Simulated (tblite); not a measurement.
C6H9FSSi.
Geometry (GFN2-xTB, Å), atoms numbered from 1 in this order:
```xyz
18
C6H9FSSi angstrom
C     -2.263   -1.209    1.241
C     -1.638   -0.838    0.291
C     -0.876   -0.351   -0.846
C     -1.793    0.355   -1.847
C      0.218    0.588   -0.337
S      1.447    1.019   -1.661
C      2.782    0.356   -0.576
Si     1.565   -0.149    0.800
F      1.785    0.716    2.142
H     -2.821   -1.548    2.063
H     -0.402   -1.208   -1.340
H     -2.538   -0.336   -2.235
H     -2.307    1.186   -1.368
H     -1.200    0.740   -2.674
H     -0.237    1.512    0.025
H      3.316   -0.438   -1.089
H      3.484    1.149   -0.330
H      1.471   -1.537    1.200
```

Calculated harmonic vibrations of the isolated species, GFN2-xTB (tblite), most abundant isotopes, no scaling. Against measured fundamentals such values can be off by several per cent, at times by over 20. Modes of hydrogen on silicon can be 10 to 20 % off. One conformer, not necessarily the lowest.

Harmonic wavenumbers (cm⁻¹): 39.0, 51.4, 88.9, 132.6, 167.9, 180.5, 203.1, 229.3, 285.8, 329.5, 360.8, 439.8, 473.4, 549.8, 616.5, 648.5, 664.5, 694.7, 712.8, 729.0, 742.6, 756.4, 836.7, 888.3, 974.8, 985.7, 1054.9, 1070.2, 1113.1, 1122.5, 1128.9, 1204.2, 1287.3, 1300.2, 1405.8, 1436.7, 1489.3, 1494.4, 2287.5, 2405.0, 2905.9, 2946.7, 2999.2, 3012.0, 3031.7, 3033.9, 3039.2, 3395.7.

A = 1489, B = 997.8, C = 650.8 MHz; mass 160.018 u (most abundant isotopes); point group C1, symmetry number 1.

Task: What is the zero-point energy?

Result: ½Σν̃ = 28473 cm⁻¹ = 81.41 kcal/mol.

Task: What is S at 298.15 K and 1 bar for an ideal gas of classical rigid rotors and harmonic oscillators?

Result: Translation 41.15, rotation 30.19, vibration 34.94: S = 106.3 cal/(mol K).

Task: And Cp and H(298.15 K) − H(0)?

Result: Cp = 42.77 cal/(mol K), of which vibrations give 34.82 (their classical limit is 48 R = 95.4); H(298.15 K) − H(0) = 7.76 kcal/mol without the zero-point energy, 5.39 from vibrations.

Task: Blend soft modes into free rotors: weight 1/[1 + (100 cm⁻¹/ν̃)⁴] for the oscillator and the rest for a rotor with moment μB/(μ + B), μ = h/(8π²ν), B = 10⁻⁴⁴ kg m². What vibrational entropy results?

Result: 31.78 cal/(mol K) in place of 34.94, which changes −T·S at 298.15 K by +0.94 kcal/mol.

Task: What must be added to the electronic energy to get the Gibbs energy at 298.15 K and 1 bar?

Result: ZPE + [H(298.15 K) − H(0)] − T·S = 81.41 + 7.76 − 31.69 = 57.48 kcal/mol.

Task: Which modes carry the vibrational entropy at 298.15 K?

Result: 39.0 cm⁻¹: 5.31; 51.4 cm⁻¹: 4.76; 88.9 cm⁻¹: 3.68; 132.6 cm⁻¹: 2.91; 167.9 cm⁻¹: 2.46; 180.5 cm⁻¹: 2.32 cal/(mol K); the other 42 give 13.50 together.

Hindered rotation and anharmonicity are outside this model. Other conformers, if any are populated, would add a mixing term that is left out. The structure is chiral; the term R ln 2 for an equal mix with its mirror image is left out.

A run of the GFN2-xTB harmonic vibrations calculation behind this (18 atoms in its input) took 1.4 s on one thread of Arm Neoverse N1. The host was shared with other jobs.
